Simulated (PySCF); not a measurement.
Members of one series of related molecules.

All values: PBE0/pcSseg-1 (PySCF) at GFN2-xTB geometries, gas phase, one conformer each.

Question: Rank by HOMO energy, highest first.
A. `COC(=O)c1oc(OC)cp1`
B. `COC(=O)c1occ(C(F)(F)F)p1`
C. `COC(=O)c1oc([SiH3])cp1`
D. `C#Cc1cpc(C(=O)OC)o1`
E. `o1cc(SC)pc1C(=O)OC`

Answer: E (-6.42 eV), A (-6.61 eV), D (-7.07 eV), C (-7.26 eV), B (-7.83 eV).

Question: Rank by LUMO energy, lowest first.
A. `C#CC1=CP=C(C(=O)OC)O1`
B. `COC(=O)c1occ(C(F)(F)F)p1`
C. `COC(=O)c1occp1`
D. `COC(=O)c1oc(OC)cp1`

Answer: B (-2.52 eV), A (-2.32 eV), C (-2.07 eV), D (-1.89 eV).

Question: Rank by HOMO–LUMO gap, lowest first.
A. `COC(=O)c1oc(OC)cp1`
B. `COC(=O)c1occ(SC)p1`
C. `p1c(coc1C(=O)OC)C(F)(F)F`
D. `COC(=O)c1oc([SiH3])cp1`

Answer: B (4.29 eV), A (4.72 eV), D (5.15 eV), C (5.31 eV).

All values together:

```tsv
SMILES	change	formula	μ (D)	HOMO (eV)	LUMO (eV)	lowest IAO charge (e)	highest IAO charge (e)	lowest Hirshfeld charge (e)	highest Hirshfeld charge (e)
COC(=O)c1occp1	parent	C5H5O3P	1.90	-7.31	-2.07	-0.454 (O)	+0.501 (C)	-0.261 (O)	+0.181 (C)
COC(=O)c1oc([SiH3])cp1	H replaced by SiH3	C5H7O3PSi	1.78	-7.26	-2.10	-0.454 (O)	+0.620 (Si)	-0.259 (O)	+0.327 (Si)
C#Cc1cpc(C(=O)OC)o1	H replaced by ethynyl	C7H5O3P	2.67	-7.07	-2.32	-0.470 (O)	+0.500 (C)	-0.259 (O)	+0.181 (C)
COC(=O)c1occ(SC)p1	H replaced by SCH3	C6H7O3PS	2.82	-6.42	-2.13	-0.504 (C)	+0.500 (C)	-0.260 (O)	+0.181 (C)
COC(=O)c1occ(C)p1	H replaced by CH3	C6H7O3P	2.44	-7.17	-2.00	-0.455 (O)	+0.500 (C)	-0.261 (O)	+0.180 (C)
COC(=O)c1occ(C(F)(F)F)p1	H replaced by CF3	C6H4F3O3P	1.64	-7.83	-2.52	-0.445 (O)	+0.811 (C)	-0.253 (O)	+0.251 (C)
COC(=O)c1oc(OC)cp1	H replaced by OCH3	C6H7O4P	1.15	-6.61	-1.89	-0.495 (C)	+0.497 (C)	-0.274 (O)	+0.172 (C)
```

Conformers: `[CH3:1][O:2][C:3](=[O:4])[c:5]1[o:6][cH:7][cH:8][p:9]1` with C1–O2–C3–O4 -1°, O2–C3–C5–O6 179°; `[CH3:1][O:2][C:3](=[O:4])[c:5]1[o:6][c:7]([SiH3:8])[cH:9][p:10]1` with C1–O2–C3–O4 -1°, O2–C3–C5–O6 180°; `[CH:1]#[C:2][c:3]1[cH:4][p:5][c:6]([C:7](=[O:8])[O:9][CH3:10])[o:11]1` with P5–C6–C7–O8 0°, C6–C7–O9–C10 180°; `[CH3:1][O:2][C:3](=[O:4])[c:5]1[o:6][cH:7][c:8]([S:9][CH3:10])[p:11]1` with C1–O2–C3–O4 0°, O2–C3–C5–O6 177°, C7–C8–S9–C10 178°; `[CH3:1][O:2][C:3](=[O:4])[c:5]1[o:6][cH:7][c:8]([CH3:9])[p:10]1` with C1–O2–C3–O4 1°, O2–C3–C5–O6 180°; `[CH3:1][O:2][C:3](=[O:4])[c:5]1[o:6][cH:7][c:8]([C:9]([F:10])([F:11])[F:12])[p:13]1` with C1–O2–C3–O4 1°, O2–C3–C5–O6 -179°; `[CH3:1][O:2][C:3](=[O:4])[c:5]1[o:6][c:7]([O:8][CH3:9])[cH:10][p:11]1` with C1–O2–C3–O4 0°, O2–C3–C5–O6 179°, O6–C7–O8–C9 0°.

Question: Give the shifts from the parent, `COC(=O)c1occp1`.

Answer: 
```tsv
SMILES	change in μ (D)	change in HOMO (eV)	change in LUMO (eV)
COC(=O)c1oc([SiH3])cp1	-0.12	+0.05	-0.03
C#Cc1cpc(C(=O)OC)o1	+0.77	+0.24	-0.25
COC(=O)c1occ(SC)p1	+0.92	+0.89	-0.06
COC(=O)c1occ(C)p1	+0.54	+0.14	+0.07
COC(=O)c1occ(C(F)(F)F)p1	-0.26	-0.52	-0.45
COC(=O)c1oc(OC)cp1	-0.75	+0.70	+0.18
```

Cost: 7 timed runs behind this (PBE0/pcSseg-1 NMR shielding; inputs of 14 to 18 atoms) needed 48 s to 2.9 min of wall time each (median 80 s), on one thread of various AMD EPYC and Arm Neoverse processors (where recorded). Some hosts were shared with other jobs, which can slow a run.
